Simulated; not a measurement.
Results of a calculation; reference values are marked as such.
All-electron atom: the astatine ion At20+ in [Kr] 4d10 4f14 5s2 5p3.

Code: a radial shooting solver on a logarithmic mesh with Libxc functionals. Model: scalar-relativistic Kohn-Sham, r2SCAN, spin-polarised, spherical densities, finite nucleus; open shells are filled with parallel spins first (spin-orbit coupling, left out, can overturn this in heavy ions); meta-GGA in the generalised Kohn-Sham scheme; Fermi nuclear charge, rms radius 5.5391 fm.

Energy parts (hartree):
part                       energy
total                 -22714.5494
kinetic                25953.4926
electron-nucleus      -55790.8958
Hartree                 7517.1804
exchange-correlation    -394.3266

Orbitals (lengths in bohr, moments of r in powers of bohr):
orbital  occ.  eigenvalue (hartree)  <1/r>
1s up       1             -3544.354  107.2
1s down     1             -3544.311  107.2
2s up       1             -657.8593  25.23
2s down     1             -657.8500  25.23
2p up       3             -562.1862  21.86
2p down     3             -562.1604  21.86
3s up       1             -173.6690  9.361
3s down     1             -173.6552  9.360
3p up       3             -146.4026  8.390
3p down     3             -146.3834  8.389
3d up       5             -119.8090  7.840
3d down     5             -119.7873  7.840
4s up       1             -53.72878  4.056
4s down     1             -53.68718  4.053
4p up       3             -44.71918  3.636
4p down     3             -44.67867  3.636
4d up       5             -34.63511  3.287
4d down     5             -34.58703  3.290
4f up       7             -23.61606  2.941
4f down     7             -23.55797  2.949
5s up       1             -22.27170  1.884
5s down     1             -21.92146  1.899
5p up       3             -19.26385  1.703
5p down     0             -18.90838  1.706

The highest occupied level is 5p up at -524.20 eV. Summed over all electrons, <r^2> = 9.751 bohr^2, which gives a Langevin (diamagnetic) susceptibility term of -7.72 x 10^-6 cm^3/mol. The density falls to 0.001 e/bohr^3 at r = 1.71 bohr.

Cost: the run behind this needed 0.21 s on one thread (processor not recorded).
